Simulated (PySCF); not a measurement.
The scaffold NC-X carries different groups X. Isolated molecules, 0 K electronic values unless said otherwise. One relaxed conformer stands for each flexible species; it need not be the lowest. Strings in code marks are SMILES.

The four lowest singlet excitations (Tamm–Dancoff). Calculation: B3LYP-D3(BJ)/def2-TZVP (PySCF). B3LYP has the VWN-RPA correlation part, as in Gaussian. Excitations are Tamm–Dancoff values on a coarser integration grid. The basis has no diffuse functions, so Rydberg states are missing or too high.

```tsv
state	energy (eV)	wavelength (nm)	oscillator strength
S1	4.43	280	0.000
S2	5.75	216	0.012
S3	6.25	198	0.081
S4	6.35	195	0.000
```

Question: Which member gives these states?
A) `CN(C)C#N`
B) `CC(=O)C#N`
C) `N#CC=O`
D) `BC#N`

Answer: D, `BC#N`
